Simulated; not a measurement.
Reactions of BF2H3OSi, SMILES `O[SiH2]B(F)F`.

Calculated with an electronic-structure code (gas phase, PBE0-D4/def2-TZVP geometries, no zero-point term in ΔE). CCSD(T)/CBS adds triple-zeta CCSD(T) − MP2 to the extrapolated MP2 energy (def2 sets, frozen cores). This one scheme is used for every species, atoms too. Functionals use def2-TZVPP. Open shells (•) are unrestricted, without spin–orbit coupling. Spin–orbit coupling would lower the free atoms: a little for B, F, O, Si. Bonds to Ga are less sure, by a few kJ/mol each and by 10 to 20 or more in all where they break to atoms, as the def2 sets lack core-valence functions. Scalar relativity is left out up to krypton. Each species was taken in one conformer, which may not be the lowest.

```csv
reaction,r2SCAN-D4 (kJ/mol)
`O[SiH2]B(F)F` + H₂ → `FBF` + `O[SiH3]`,-42
`O[SiH2]B(F)F` + NH₃ → `N[SiH2]B(F)F` + H₂O,44
`O[SiH2]B(F)F` → `OB(F)F` + `[SiH2]`,182
`O[SiH2]B(F)F` + HCl → `O[SiH2]B(F)Cl` + H–F,60
`O[SiH2]B(F)F` + H–F → `FB(F)F` + `O[SiH3]`,-168
`O[SiH2]B(F)F` + `[NH2][GaH][OH]` → `[NH2][GaH][O][SiH2]O` + `FBF`,-164
`O[SiH2]B(F)F` + CH₄ → `C[SiH2]B(F)F` + H₂O,89
`O[SiH2]B(F)F` → B• + 2 F• + 3 H• + O• + Si•,3156
`O[SiH2]B(F)F` + CH₄ → `CB(F)[SiH2]O` + H–F,164
`O[SiH2]B(F)F` → `FBF` + `O[SiH]`,171
```

Task: Give the CCSD(T)/CBS values in the same order. (Estimate.)

Result: the program gave: -49, 40, 165, 56, -162, -168, 85, 3146, 155, 152 kJ/mol.

Largest T1 diagnostic: 0.016, for `O[SiH]`.

Wall-clock times of runs on species here (2 to 11 atoms): PBE0-D4/def2-TZVPP single point (19 runs), 0.05 to 4.3 s each; r2SCAN-D4/def2-TZVPP single point (19 runs), 0.2 to 7 s each; PBE0-D4/def2-TZVP relaxation (19 runs), 0.15 to 63 s each; PBE0-D4/def2-TZVP vibrational analysis (16 runs), 0.15 s to 2.8 min each. They ran on 2 to 4 threads of various AMD EPYC, Arm Neoverse and Intel Xeon processors (where recorded). Some hosts were shared, and the program was a development build.
